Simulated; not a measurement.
Two structures of C$_{2}$H$_{7}$BFN, singlet, reached by relaxing down either side of one saddle point (PBE0-D4/def2-TZVP). Energies are electronic, without zero-point energy. Program: an electronic-structure code. Basis: def2-TZVPP and def2-QZVPP. Cores are frozen in the correlated methods. Extrapolation: Hartree–Fock as exp(−7.88 √X), correlation as X^−2.97. First:

B1  (-1.175, -0.634, -0.807)
H2  (-2.089, -1.178, -0.258)
N3  (-0.130, -0.070, -0.084)
C4  (-0.085, -0.109, 1.356)
C5  (0.992, 0.596, -0.700)
H6  (0.886, 0.582, -1.784)
F7  (-1.172, -0.572, -2.147)
H8  (-0.064, 0.904, 1.776)
H9  (-0.963, -0.625, 1.742)
H10  (0.811, -0.634, 1.708)
H11  (1.057, 1.639, -0.368)
H12  (1.934, 0.102, -0.434)
(Å)

Second:

```xyz
12
angstrom
B -0.8352 0.8194 -1.0343
H 0.1818 -2.1113 -0.8534
N -0.3263 0.4193 0.1428
C -0.2235 -0.0585 1.4786
C 0.6739 1.0158 -0.7936
H 0.5407 -2.7425 -1.0296
F -1.9356 0.9133 -1.7517
H 0.1344 0.7299 2.1494
H -1.2019 -0.3936 1.8271
H 0.4750 -0.8996 1.5412
H 1.0903 1.9793 -0.4913
H 1.4265 0.3285 -1.1852
```

**Question.** Which bonds change from the first to the second?

**Answer.** C₂H₇BFN ([CH3][N]([CH3])[BH][F]) → C₂H₅BFN ([CH3][N]1[CH2][B]1[F]) + H₂; bonds formed: B1–C5, H2–H6; bonds broken: B1–H2, C5–H6.

**Question.** Give the saddle point's structure and its height above each. (Judge from chemistry; the value comes from the calculation.)

**Answer.** By the calculation: 344.3 kJ/mol above the first and 94.1 kJ/mol above the second (CCSD(T) at an estimated basis limit (MP2 extrapolated from triple and quadruple zeta, plus CCSD(T) − MP2 in triple zeta)).
B1  (-0.621, -0.113, -1.028)
H2  (-0.431, -1.413, -0.855)
N3  (-0.364, 0.554, 0.235)
C4  (-0.170, -0.045, 1.530)
C5  (0.735, 0.691, -0.660)
H6  (0.275, -1.016, -1.352)
F7  (-1.580, 0.092, -1.962)
H8  (0.211, 0.700, 2.234)
H9  (-1.125, -0.415, 1.908)
H10  (0.545, -0.883, 1.513)
H11  (0.849, 1.651, -1.157)
H12  (1.675, 0.197, -0.404)
(Å)

No T1 diagnostic of these runs exceeds 0.013.

Labels in which every atom is bracketed show which atoms are joined, not bond orders.

For scale, one of the runs: CCSD(T)/def2-TZVPP, 253 basis functions, launched by `dft run in.yaml --threads 4 --pin off --events-out ev --progress --plain --max-ram 9574MiB`. The run took 2.9 min on 4 CPU threads of an Arm Neoverse V1 (shared host), with 6 GiB of host memory at its peak.
